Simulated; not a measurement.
Reactions of C$_{4}$H$_{7}$FO$_{3}$Ti, SMILES `[CH3][Ti-]1([OH])([F])[O]C=CC=[O+]1`.

Gas-phase electronic energies from the program, PBE0-D4/def2-TZVP geometries. CCSD(T)/CBS is the MP2 limit (def2-TZVPP, def2-QZVPP) plus CCSD(T) − MP2 in def2-TZVPP, frozen cores. This one scheme is used for every species. Double bonds are as drawn, so ΔE can hold a change between cis and trans. DFT in def2-TZVPP. For Ga, Ti outer-core shells are correlated without core-valence functions, which leaves a few kJ/mol of doubt a bond. Scalar relativity is left out up to krypton. One conformer a species, not always the lowest.

```
                                                                                                                     reaction  ωB97X-V (kJ/mol)
`[CH3][Ti-]1([OH])([F])[O]C=CC=[O+]1` + `[NH2][Ga]([Cl])[Cl]` → `[CH3][Ti]([NH2])([OH])[F]` + `[Cl][Ga-]1([Cl])[O]C=CC=[O+]1`               -22
                       `[CH3][Ti-]1([OH])([F])[O]C=CC=[O+]1` + `OB(O)O` → `O[B-]1(O)OC=CC=[O+]1` + `[CH3][Ti]([OH])([OH])[F]`                73
               `[CH3][Ti-]1([OH])([F])[O]C=CC=[O+]1` + boron trichloride → `[CH3][Ti-]1([F])([Cl])[O]C=CC=[O+]1` + `OB(Cl)Cl`               -81
                                    `[CH3][Ti-]1([OH])([F])[O]C=CC=[O+]1` + HCl → `[CH3][Ti-]1([F])([Cl])[O]C=CC=[O+]1` + H₂O               -23
`[CH3][Ti-]1([OH])([F])[O]C=CC=[O+]1` + `[CH3][Al]([OH])[OH]` → `[CH3][Al-]1([OH])[O]C=CC=[O+]1` + `[CH3][Ti]([OH])([OH])[F]`               -79
                                      `[CH3][Ti-]1([OH])([F])[O]C=CC=[O+]1` + H–F → `[OH][Ti-]1([F])([F])[O]C=CC=[O+]1` + CH₄              -204
                                      `[CH3][Ti-]1([OH])([F])[O]C=CC=[O+]1` + NH₃ → `[CH3][Ti]([NH2])([OH])[F]` + `O=C/C=C\O`                99
                                       `[CH3][Ti-]1([OH])([F])[O]C=CC=[O+]1` + H₂O → `[CH3][Ti]([OH])([OH])[F]` + `O=C/C=C\O`                37
```

Question: Give the CCSD(T)/CBS values in the same order. (An estimate is asked.)

Answer: The calculation gave: -14, 86, -85, -32, -67, -184, 104, 51 kJ/mol.

Largest T1 diagnostic: 0.023, for `[OH][Ti-]1([F])([F])[O]C=CC=[O+]1`.

Wall times of runs on species here (2 to 16 atoms): PBE0-D4/def2-TZVPP single point (19 runs), 0.15 to 13 s each on 2 to 4 threads, plus one NVIDIA H100 GPU for 7 of the runs; CCSD(T)/def2-QZVPP single point (8 runs), 0.75 to 50 s each on 2 to 4 threads, plus one NVIDIA H100 GPU for 2 of the runs; MP2/def2-QZVPP single point (11 runs), 3.4 to 19 s each on 2 to 4 threads, plus one NVIDIA H100 GPU for 7 of the runs; PBE0-D4/def2-TZVP vibrational analysis (17 runs), 0.8 s to 3.4 min each on 2 to 4 threads, plus one NVIDIA H100 GPU for 6 of the runs. They ran on AMD EPYC 7R13 or Arm Neoverse V1 (where recorded). Some hosts and some GPUs were shared with other jobs. The program was a development build.
